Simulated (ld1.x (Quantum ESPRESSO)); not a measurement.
## Es: excitation energies, all-electron against RRKJ

ld1.x (Quantum ESPRESSO) 7.5 input, shortened:

```
&input
   title='Es', zed=99., rel=1, dft='PZ', iswitch=3,
   config='[Rn] 5f11 6d0 7s1 7p0'
 /
 &inputp
   pseudotype=2, tm=.false., rho0=0.02, lloc=1,
   nlcc=.true., new_core_ps=.true., rcore=1.05
 /
4
6S  1  0   2.00   0.00  1.25  1.25  0.0
6D  3  2   0.00   0.00  2.35  2.35  0.0
5F  4  3  11.00   0.00  1.45  1.45  0.0
6P  2  1   6.00   0.00  2.20  2.20  0.0
 &test
   configts(1)='5f11 6s2 6p6 6d0 7s1 7p0'
 /
```

Occupied shells without a wave of their own: 7s. They enter only through the test configuration that unscreens the potential, and ld1.x also counts them in the model core charge.

Energies are relative to the spin-unpolarised reference configuration 5f11 6s2 6p6 6d0 7s1 7p0; without spin polarisation the order of configurations can differ from experiment. Spin-polarised rows fill each open shell by Hund’s rule, majority spin first. Not all tests gave a result: 1 of 9 tests not solved or not reliable. Left out of the table: 5f11 6s2 6p6 6d0 7s0 7p1 (solver errors, printed error -3.5 eV).

ld1.x takes every shell without a wave as core, so the model core holds the 7s electrons as well and exchange and correlation see them twice. This cancels in the reference configuration, but the file is broken for other ones, and its errors say nothing about a proper core correction.

| valence configuration | charge | ΔE all-electron (eV) | error AE − PS (meV) |
| --- | --- | --- | --- |
| 5f11 6s2 6p6 6d0 7s2 7p0 | 0 | -6.936 | +613 |
| 5f11 6s2 6p6 6d0 7s0 7p0 | +2 | 12.745 | -1470 |
| 5f10 6s2 6p6 6d0 7s0 7p0 | +3 | 39.350 | -2365 |
| 5f9 6s2 6p6 6d0 7s0 7p0 | +4 | 81.597 | -3253 |
| 5f11 6s2 6p6 6d1 7s1 7p0 | 0 | -3.524 | -81 |
| 5f11 6s2 6p5 6d0 7s2 7p0 | +1 | 22.862 | +1177 |
| 5f11 6s2 6p6 6d0 7s1 7p0 (spin-polarised) | +1 | -1.389 | +126 |
| 5f11 6s2 6p6 6d0 7s2 7p0 (spin-polarised) | 0 | -8.075 | +738 |

These tests converged, but a pseudo level misses the all-electron one widely, so the file describes the atom poorly there or has found another state: 5f11 6s2 6p6 6d0 7s0 7p0: empty 7s by 2.1 eV; 5f10 6s2 6p6 6d0 7s0 7p0: empty 7p by 11.8 eV (a node warning on the way); 5f9 6s2 6p6 6d0 7s0 7p0: empty 7p by 17.4 eV (a node warning on the way).

The potential misses its own reference levels by up to 1.0 eV.

Time and hardware: the run behind this took 2.9 s of wall time on one thread (processor not recorded).
